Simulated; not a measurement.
Fr15+, configuration [Xe] 4f14 5d4 (the NIST ground configuration).

All-electron calculation, Dirac Kohn-Sham, relativistic LDA (MacDonald-Vosko exchange, VWN5 correlation), spin-unpolarised, spherical densities, finite nucleus; open shells fill j = l - 1/2 first; Fermi nuclear charge, rms radius 5.6951 fm. Program: a radial shooting solver on a logarithmic mesh with Libxc functionals.

Energy parts (hartree):
| part | energy |
|---|---|
| total | -24179.4470 |
| kinetic | 28668.7869 |
| electron-nucleus | -60905.4336 |
| Hartree | 8411.0823 |
| exchange-correlation | -353.8826 |

Orbitals (lengths in bohr, moments of r in powers of bohr; <r^-3> diverges for s and p1/2; r(90%) holds 90 % of the orbital's charge):
orbital	occ.	eigenvalue (hartree)	<r^-3>	<1/r>	<r^2>	r(90%)
1s1/2	2	-3697.901	-	110.7	0.0003087	0.0274
2s1/2	2	-685.2651	-	27.68	0.004585	0.0973
2p1/2	2	-660.7685	-	27.63	0.003192	0.0846
2p3/2	4	-555.4506	28580	21.30	0.004361	0.0972
3s1/2	2	-176.9564	-	10.13	0.02960	0.237
3p1/2	2	-165.6932	-	10.05	0.02671	0.228
3p3/2	4	-141.7497	6929	8.379	0.03290	0.252
3d3/2	4	-123.3306	1230	8.289	0.02483	0.226
3d5/2	6	-118.3050	976.9	7.932	0.02649	0.233
4s1/2	2	-50.53571	-	4.340	0.1390	0.503
4p1/2	2	-45.51816	-	4.235	0.1394	0.508
4p3/2	4	-39.42142	1777	3.656	0.1683	0.557
4d3/2	4	-31.25082	292.1	3.476	0.1700	0.570
4d5/2	6	-30.10508	226.4	3.351	0.1794	0.585
4f5/2	6	-19.36166	53.80	3.067	0.1791	0.609
4f7/2	8	-19.07641	50.72	3.020	0.1840	0.617
5s1/2	2	-17.84189	-	1.938	0.5941	1.03
5p1/2	2	-15.91594	-	1.841	0.6435	1.07
5p3/2	4	-14.44164	435.7	1.646	0.7591	1.16
5d3/2	4	-11.49304	62.99	1.472	0.9142	1.29
5d5/2	0	-11.24732	49.13	1.434	0.9538	1.32

The highest occupied level is 5d3/2 at -312.74 eV. For comparison, the ionisation energy in NIST's Atomic Spectra Database is 324 eV (theoretical). In exact Kohn-Sham theory the highest level is minus the ionisation energy, but local and semilocal functionals leave it too shallow, through self-interaction and a potential that decays too fast; potentials with the right tail come closer. Summed over all electrons, <r^2> = 15.24 bohr^2, which gives a Langevin (diamagnetic) susceptibility term of -12.1 x 10^-6 cm^3/mol. The electron density at the nucleus is 4.018e+06 e/bohr^3.

Beside tabulated values, note that spin-unpolarised runs miss the spin-polarisation part of the exchange energy of open shells.

Cost: the run behind this took 0.16 s of wall time on one thread (processor not recorded).
